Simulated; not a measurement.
Ideal-gas functions of GeH3OS (`[OH][GeH2][S]`) radical at 400 K and 1 bar, from a frequency run at PBE0-D4/def2-TZVP.

Molar mass 123.7 g/mol, point group C1 (symmetry number 1), electronic degeneracy 2, moments of inertia 37.793, 148.618, 179.028 u Å². Harmonic wavenumbers (cm⁻¹, unscaled): 155, 231, 403, 419, 623, 708, 765, 834, 942, 2127, 2188, 3889.

Use S(trans) = R[1.5 ln M + 2.5 ln T − 1.1517]; rotational temperatures θ = 24.2544 K / I; S(rot) = R[ln(√π/σ · √(T³/θAθBθC)) + 1.5]; for each mode x = 1.438777 ν̃/T, S = R[x/(eˣ − 1) − ln(1 − e⁻ˣ)] and H = RT x/(eˣ − 1); 1 cm⁻¹ = 0.0119627 kJ/mol; R = 8.31446 J/(mol·K).

By hand: the entropy, in J/(mol·K).

Translation 175.1. Rotation: θ = 0.6418, 0.1632, 0.1355 K, giving 109.6. Vibration, mode by mode: 13.28, 10.09, 5.92, 5.65, 3.15, 2.48, 2.11, 1.73, 1.27, 0.03, 0.03, 0.00, in all 45.7. Electronic 5.8. Sum 336.2 J/(mol·K).

By hand: H − E and G − E in kJ/mol, counted from the electronic energy.

Zero-point energy ½ × 13284 × 0.0119627 = 79.5; thermal vibration 10.7; translation, rotation and pV give 4 RT = 13.3. H − E = 103.5 kJ/mol, and G − E = 103.5 − 400 × 336.2/1000 = -31.0 kJ/mol.

Vibration gives 14 % of the entropy. The sum counts one conformer and one mirror image; others add a mixing term.

Wall-clock times of runs on this molecule (6 atoms): PBE0-D4/def2-TZVP relaxation, 58 s; PBE0-D4/def2-TZVP vibrational analysis, 86 s. They ran on 2 threads (processor not recorded). The program was a development build.
